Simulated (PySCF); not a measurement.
furan (C4H4O), singlet, geometry from GFN2-xTB.

Input for PySCF:
```python
from pyscf import gto, scf, mp

mol = gto.Mole()
mol.atom = '''
    O    -0.00798452   -0.00251073    1.15090764
    C    -0.00772947    1.07855182    0.35476202
    C     0.00283925   -1.08008955    0.35012622
    C     0.00316098    0.71058145   -0.95411083
    C     0.01009858   -0.70641198   -0.95715390
    H    -0.01572036    2.03941226    0.82982610
    H     0.00426721   -2.04301371    0.82105887
    H     0.00592920    1.35759045   -1.80703656
    H     0.01918407   -1.34969359   -1.81285061
'''
mol.basis = '6-31g'
mol.verbose = 4
mol.build()

mf = scf.RHF(mol)
mf.kernel()

pt = mp.MP2(mf, frozen=5)
pt.kernel()
print('E(MP2) = %.10f' % pt.e_tot)
```

**Question.** Predict the SCF-reference HOMO-LUMO gap from PySCF with MP2/6-31G.

**Answer.** 13.21 eV

**Question.** Estimate the MP2 correlation energy that MP2/6-31G returns for this input.

**Answer.** -0.4676 Eh

**Question.** What SCF-reference Mulliken (on the basis functions themselves) charges in atom order does MP2/6-31G give?

**Answer.** O1 -0.64, C2 0.13, C3 0.13, C4 -0.27, C5 -0.27, H6 0.24, H7 0.24, H8 0.23, H9 0.23

**Question.** Give the nuclear repulsion energy at the level MP2/6-31G.

**Answer.** 162.2115 Eh

**Question.** Estimate the SCF-reference dipole moment that MP2/6-31G returns for this input.

**Answer.** 1.23 D
